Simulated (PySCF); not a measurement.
Here is a job for PySCF.
```python
from pyscf import gto, scf, mp

mol = gto.M(
    atom='''
C    -2.84706813   -1.01556040   -0.45137452
C    -1.93997425   -0.09485473    0.15029743
O    -2.18277782    0.59152154    1.12868396
O    -0.75557604   -0.06081484   -0.50369527
C     0.25503602    0.78486004    0.03943625
C     0.10101297    2.20323868   -0.50346089
C     1.60191394    0.16650541   -0.32791218
O     1.81876230   -0.96055683    0.48437672
C     3.00690422   -1.64061159    0.17483949
H    -2.55438891   -1.56747728   -1.32403870
H    -3.82275640   -1.14674455   -0.02326994
H     0.14629852    0.78954684    1.13182408
H     0.19398139    2.20050608   -1.58712482
H    -0.87849562    2.58866316   -0.23201452
H     0.86203775    2.85028242   -0.07783406
H     1.59069645   -0.12045765   -1.39031957
H     2.40151494    0.90775933   -0.17397443
H     3.07160979   -2.48096705    0.86247585
H     3.88240569   -0.99178154    0.30601710
H     2.99688006   -2.01199315   -0.85761762
''',
    basis='pcseg-0',
    spin=1,
    verbose=4,
)

mf = scf.UHF(mol)
mf.kernel()

pt = mp.MP2(mf, frozen=9)
pt.kernel()
print('E(MP2) = %.10f' % pt.e_tot)
```

What SCF-reference Mulliken (on the basis functions themselves) charges in atom order does MP2/pcseg-0 in PySCF give?

C1 -0.34, C2 0.80, O3 -0.60, O4 -0.84, C5 -0.02, C6 -0.63, C7 0.05, O8 -0.84, C9 -0.21, H10 0.26, H11 0.26, H12 0.30, H13 0.24, H14 0.26, H15 0.23, H16 0.22, H17 0.21, H18 0.24, H19 0.20, H20 0.20

Give the SCF-reference HOMO energy at the level MP2/pcseg-0.

-11.21 eV

Predict the SCF-reference dipole moment from MP2/pcseg-0.

3.20 D

These values belong to the state on which the SCF converged, which isn't shown to be the lowest.
